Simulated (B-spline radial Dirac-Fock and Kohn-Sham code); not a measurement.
**Elastic scattering of 430 eV electrons by the Cf atom**

Method: relativistic (Dirac) partial waves in the static field of the Dirac-Fock atom with Furness-McCarthy exchange, without polarisation or absorption potentials. Computed with a radial finite-basis atomic code.

```tsv
θ (°)	dσ/dΩ (Å²/sr)	Sherman function
0	54.9	0.000
0.5	54.5	0.000
1	53.2	0.000
2	48.6	-0.001
4	34.5	-0.001
8	11.9	-0.004
12	4.26	-0.001
16	2.17	0.015
24	1.20	0.052
32	0.569	0.068
45	0.0405	-0.425
60	0.353	0.013
75	0.0911	0.193
90	0.0558	-0.383
105	0.130	-0.226
120	0.00891	-0.237
135	0.0532	0.207
150	0.00437	0.299
165	0.176	-0.041
180	0.437	0.000
```

The total elastic cross section is 4.61 Å², the first transport cross section 1.16 Å² and the second, weighted with (3/2) sin²θ, 1.65 Å². The mean deflection is ⟨1 − cos θ⟩ = 0.252, and 9.8 % of the collisions scatter beyond 90°.

On this grid of angles the cross section has minima near 45°, 90°, 120°, 150°, from interference among the few low partial waves with large phase shifts.

Phase shifts modulo π (rad) for κ = −1 to −5: 1.046, -1.415, -0.704, -0.257, 0.058.
